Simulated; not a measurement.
One composition, many first guesses: [BH3]+. Multiplicity 2 throughout.

Calculation: frozen-core MP2/def2-TZVP, unrestricted.

```tsv
	start	first stationary point	final structure	point group	ΔE (kcal/mol)
A	pyramidal, angles summing to 284°	minimum	same bonds, planar with angles of 68°, 146° and 146°	C2v	0.0
B	trigonal planar	first-order saddle (C2v; T-shaped; against the end: B–H 1.18/1.49 against 1.17/1.27 Å; sorted bond angles differing by up to 47°, perhaps another electronic state)	same bonds, planar with angles of 68°, 146° and 146°	C2v	0.0
C	T-shaped	first-order saddle (C2v; T-shaped; against the end: B–H 1.18/1.50 against 1.17/1.27 Å; sorted bond angles differing by up to 47°, perhaps another electronic state)	same bonds, planar with angles of 68°, 146° and 146°	C2v	0.0
```

A symmetric start tends to keep its symmetry and may stop on a saddle point; such points were followed down their imaginary modes. ΔE is the electronic energy of the final structure above the lowest one found. Bonds are judged by distance (1.2 times the sum of covalent radii, 1.32 for bridging hydrogen, 1.5 where pieces are held stiffly; atoms across a flat four-ring of two O, N, S or halogen bridges, and doubly bridged s-block atoms, are not joined). These are local relaxations, not a global search.
